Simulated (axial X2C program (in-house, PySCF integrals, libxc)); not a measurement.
**Levels of LiSg by electron attachment to LiSg⁺ (EOM-EA-CCSD)**

Computed with an in-house all-electron X2C program for linear molecules (integrals from PySCF): two-component X2C with atomic mean-field Coulomb and Gaunt terms, Gaussian nuclei, basis Sg dyall-acv3z, Li dyall-acv3z with contracted cores.

R = 2.544 Å (near the PBE0 minimum at charge 0 of the determinant lowest at the starting distance; the state shown can have its own minimum elsewhere).

Hartree–Fock spinors of LiSg⁺ (one of each Kramers pair; a window near the gap, which can cut inner shells):

```json
{"ω": "1/2", "occupied": "yes", "ε (eV)": "-14.15", "character": "44% Sg s, 20% Sg d, 18% Li p"}
{"ω": "3/2", "occupied": "yes", "ε (eV)": "-13.43", "character": "98% Sg d"}
{"ω": "1/2", "occupied": "yes", "ε (eV)": "-13.43", "character": "72% Sg d, 18% Sg s, 5% Li p"}
{"ω": "1/2", "occupied": "no", "ε (eV)": "-4.48", "character": "65% Sg p, 14% Li s, 11% Li p"}
{"ω": "1/2", "occupied": "no", "ε (eV)": "-3.69", "character": "33% Li p, 31% Sg p, 24% Li s"}
{"ω": "3/2", "occupied": "no", "ε (eV)": "-3.24", "character": "51% Li p, 27% Sg p, 21% Sg d"}
{"ω": "1/2", "occupied": "no", "ε (eV)": "-2.86", "character": "32% Sg d, 32% Li p, 15% Li s"}
{"ω": "3/2", "occupied": "no", "ε (eV)": "-2.30", "character": "58% Sg d, 34% Sg p, 6% Li p"}
{"ω": "1/2", "occupied": "no", "ε (eV)": "-2.28", "character": "50% Sg d, 35% Sg p, 9% Li p"}
```

Levels of LiSg obtained by attaching an electron to LiSg⁺:

```
  Ω  binding energy (eV)  above lowest (cm⁻¹)                  attached spinor  one-particle weight
1/2                4.947                    0  38% Sg pσ, 27% Sg pπ, 14% Li sσ                 0.95
1/2                4.434                 4132  32% Sg dσ, 21% Li pπ, 19% Sg dπ                 0.92
3/2                4.311                 5128  46% Sg dπ, 26% Li pπ, 20% Sg dδ                 0.92
1/2                3.901                 8434  22% Li sσ, 17% Sg pπ, 16% Sg dπ                 0.93
5/2                3.814                 9137                        97% Sg dδ                 0.88
3/2                3.356                12826  52% Sg pπ, 26% Li pπ, 16% Sg dπ                 0.91
1/2                2.998                15713  23% Sg pσ, 22% Li pσ, 12% Li sσ                 0.92
```

This point took 24 s on 1 thread of Arm Neoverse V2 (shared host).

Reference electrons by ω block (each with its −ω partner): 1/2: 29, 3/2: 16, 5/2: 7, 7/2: 2. 14 electrons of LiSg⁺ correlated (inner shells frozen), 92 natural virtual spinors (a truncated set); levels can be off by some tenths of an eV. Roots sought by Ω: (1/2: 5, 3/2: 4, 5/2: 2, 7/2: 1); rows need 60 % one-particle weight and stop where some Ω has no more roots. Missing are any skipped roots, higher Ω and states of a further excitation; these come out far too high here and may in truth be low or lowest. T1 of the reference 0.019 (Lee–Taylor). The reference was not checked to be the lowest state of its species. Number of frozen shells: Sg 5 s, 4 p, 3 d, 2 f; Li 1 s.
